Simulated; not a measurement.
Q: Coulomb parameter of the 5f shell of neutral berkelium in the model configuration [Rn] 5f7.5 7s2 7p1.5, as a second difference U = [E(n + 0.25) + E(n - 0.25) - 2 E(n)] / (0.25)^2 with all orbitals relaxed. "Bare": the charge of the atom changes with n. "Screened": the 7p shell takes up the change at fixed total charge, which measures U(5f,5f) + U(7p,7p) - 2 U(5f,7p). Method: Dirac Kohn-Sham, PBE, spin-unpolarised, spherical densities, point nucleus; open shells are shared between the two j in proportion to 2j + 1; computed with a radial shooting solver on a logarithmic mesh with Libxc functionals. Estimate both.

A: U(bare) = 11.739 eV, U(screened by 7p) = 6.043 eV, against the Slater integral F0(5f,5f) = 21.223 eV with frozen orbitals. The step up makes a negative ion, whose loosely bound charge lowers the bare value.

Run times: 5 timed runs behind this took 0.18 to 0.19 s of wall time each (median 0.19 s), on one thread (processor not recorded).
